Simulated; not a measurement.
Fm80+, configuration [Ar] 3d2. Calculated with a radial shooting solver on a logarithmic mesh with Libxc functionals: scalar-relativistic Kohn-Sham, LB94 model potential, spin-polarised, spherical densities, finite nucleus; open shells are filled with parallel spins first (spin-orbit coupling, left out, can overturn this in heavy ions); Fermi nuclear charge, rms radius 5.89 fm (estimated from 0.836 A^(1/3) + 0.57 fm). Some entries of the table are withheld. Estimate them.

orbital  occ.  eigenvalue (eV)  r(max) (bohr)
1s down     1        -150093.4       0.006911
1s up       1        -150092.9       0.006911
2s down     1        -34612.66        0.04210
2s up       1        -34612.04        0.04210
2p down     3              (1)        0.03690
2p up       3              (2)        0.03691
3s up       1        -13397.62         0.1170
3s down     1        -13377.13         0.1170
3p up       3        -11871.30         0.1206
3p down     3        -11851.75         0.1206
3d up       2        -10888.11        0.09722
3d down     0        -10869.24        0.09715

Answer. 
(1) 2p down eigenvalue (eV): -29199.25
(2) 2p up eigenvalue (eV): -29198.89

Run time: the run behind this took 0.15 s of wall time on one thread (processor not recorded).
